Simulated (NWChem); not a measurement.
```csv
,SMILES,formula,geometry optimised at
A,Br[Si]I,"SiIBr, singlet",PBE0/def2-SVP
B,[AsH2][InH2],InAsH4,PBE0/def2-SVP
C,[AlH2][AsH2],AlAsH4,PBE0/def2-SVP
D,B[AsH2],BAsH4,PBE0/def2-SVP
```

Problem. Rank by static isotropic polarisability, lowest first, as NWChem gives it at CAM-B3LYP/def2-SVPD; def2 core potentials past Kr.

Solution. D (49.9 bohr³), C (66.0 bohr³), B (77.4 bohr³), A (90.3 bohr³)
